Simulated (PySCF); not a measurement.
The gradient vanishes at this geometry of BFH (charge +1), reached from a start meant as [BFH]+ (point group C∞v).

```xyz
3

B      1.4035     0.0303     0.0152
F     -0.2224    -0.0065    -0.0037
H     -1.1897    -0.0281    -0.0143
```
Charge +1, spin multiplicity 1.

Minimum or saddle, according to B3LYP-D3(BJ)/def2-SVP, restricted, density fitting (PySCF)?

Saddle of order 2, 296i, 296i cm⁻¹. Modes (cm⁻¹): 296i, 296i, 421, 3446. The lowest imaginary mode moves mainly H3. Stepping along it and relaxing lowers the energy by 0.88 kcal/mol: the bonds are kept (that point against this one: sorted bond angles differing by up to 44°), and the point group is then Cs (minimum). Grid noise in these wavenumbers is a few cm⁻¹. Another start of this set ends 88.9 kcal/mol lower than the final point (the intended structure, bonds B1–F2, B1–H3; C∞v).
